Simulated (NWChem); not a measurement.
```
               SMILES   formula  geometry optimised at
-  ------------------  --------  ---------------------
A   F[Si@H]1N[SiH2]O1  Si2NH4OF    PBE-D3(BJ)/def2-SVP
B    [O]=[Zr]([F])[F]     ZrOF2          PBE0/def2-SVP
C             CB(O)CF   C2H6BFO    PBE-D3(BJ)/def2-SVP
D  [CH](/[GeH3])=C\Cl  C2H5ClGe          PBE0/def2-SVP
```

Task: Rank by dipole moment, lowest first, as NWChem gives it at PBE/def2-SVP; def2 core potentials past Kr. Flexible species stand in one conformer each, which need not be the lowest.

Result: D (0.74 D), C (1.20 D), A (2.67 D), B (3.84 D)
